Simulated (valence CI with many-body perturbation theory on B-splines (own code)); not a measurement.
## Hs CIII in brief

Method: configuration interaction combined with many-body perturbation theory (CI+MBPT): four valence electrons over a frozen Dirac-Fock core [He], radial functions for each j: 11 s, 11 p, 9 d, 7 f, 5 g, 2 h, 1 i, with the one-electron correlation potential Σ1, the two-electron term Σ2, the three-electron term Σ3, Breit, model QED; selected CI, second order for the rest (own B-spline code, finite nucleus).

The last digits are not significant, and no measured levels were compared; by estimate large intervals hold to a few tenths of a per cent, small ones and those within an open d or f shell to about a per cent. Among the levels kept, up to 270 cm⁻¹ of a level comes from second order outside the variational space, and about a tenth of that is noise between levels of different J, which matters for small intervals.

Levels are named by their leading jj configuration (3d3/2^4 stands for four electrons in 3d with j = 3/2), which in mixed levels can hold well under half, so a name can repeat and another be missing.

Rates and lifetimes use the calculated energies. Strong lines usually hold to 10 to 20 %, long lifetimes can be off by a factor of two.

What is the ground level?

(2s^2 2p1/2^2) J=0, composition 67 % 2s2 2p2 3P + 33 % 2s2 2p2 1S.

What is the ionisation energy?

47311 eV; NIST lists 47300 ± 500 eV (theoretical).

Where does the other parity begin?

At (2s 2p1/2^2 2p3/2) J=2, 713.7 Ry.

Among levels below 2678.7 Ry, which E1 lines absorb most strongly from the ground level?

to (2s^2 2p1/2 3d3/2) J=1 at 0.04077 nm, f = 0.803; to (2s 2p1/2^2 2p3/2) J=1 at 0.1257 nm, f = 0.563; to (2s 2p1/2^2 3p1/2) J=1 at 0.04417 nm, f = 0.279.

How well does LS coupling describe the low levels?

Among the lowest 20 levels the leading LS term, summed over configurations, holds 69 % on average. For single configurations the figures are 68 % in LS and 100 % in jj coupling. Terms mix most in the J = 1 level at 725.1 Ry, where the leading one holds 33 %.

What are the static dipole polarisabilities of the lowest levels?

(2s^2 2p1/2^2) J=0 5.90e-06 bohr³, of which the core gives 2.84e-08.

Time and hardware: the run behind this took 2.8 min of wall time on one thread of Arm Neoverse V2. The host was shared, so the time is rough.
